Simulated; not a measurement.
The cluster Si₄C₄. The state is a singlet with charge 0. Geometry r2SCAN-D4/def2-SVPD, that of the charge -1 doublet.

Cartesian coordinates in Å:
```
Si 0.2509 0.9756 -1.7094
Si 0.6189 0.2892 2.1388
Si -0.3139 -0.9726 -2.9025
Si -1.0533 1.8454 0.2962
C 0.4648 -1.2322 0.0846
C -0.7931 1.3288 1.9355
C 0.2130 -0.8756 -1.1920
C 0.6127 -1.3585 1.3486
```

The restricted singlet is unstable towards broken spin symmetry in Hartree–Fock (as tested in another run); at PBE-D4/def2-TZVPD, PBE0-D4/def2-TZVPD, ωB97M-V/def2-TZVPD this wasn't settled. The order of the spin states hangs on the level: the triplet lies 0.07 eV below the singlet at PBE0-D4/def2-TZVPD, but 0.21 eV above it at PBE-D4/def2-TZVPD. The singlet is doubtful at PBE0-D4/def2-TZVPD (restricted singlet with a triplet 0.07 eV lower at the same geometry). The structure comes from a short search, and lower isomers may exist.

Task: Estimate the orbital energies around the gap (eV) with PBE-D4/def2-TZVPD, PBE0-D4/def2-TZVPD, ωB97M-V/def2-TZVPD.

Result: 
```tsv
orbital	PBE-D4/def2-TZVPD	PBE0-D4/def2-TZVPD	ωB97M-V/def2-TZVPD
HOMO−5	-7.86	-9.03	-11.13
HOMO−4	-6.86	-7.79	-9.76
HOMO−3	-6.60	-7.56	-9.54
HOMO−2	-6.18	-7.07	-8.91
HOMO−1	-5.84	-6.68	-8.38
HOMO	-5.60	-6.25	-7.62
LUMO	-5.04	-4.58	-2.95
LUMO+1	-3.51	-2.85	-1.01
LUMO+2	-3.33	-2.61	-0.71
LUMO+3	-2.84	-2.10	-0.30
LUMO+4	-2.43	-1.68	0.08
LUMO+5	-1.81	-0.99	0.74
```

Wall-clock times with 8 atoms in the input: PBE-D4/def2-TZVPD single point, 6.5 s; PBE0-D4/def2-TZVPD single point, 11 s; wB97M-V/def2-TZVPD single point, 95 s. They ran on 4 threads of Arm Neoverse V2. Launch command: `dft run in.yaml --threads 4 --pin off --events-out ev --progress --plain --max-ram 4787MiB`. The times give a sense of scale, and aren't a controlled comparison. The hosts were shared, so the times are rough. The program was a development build.
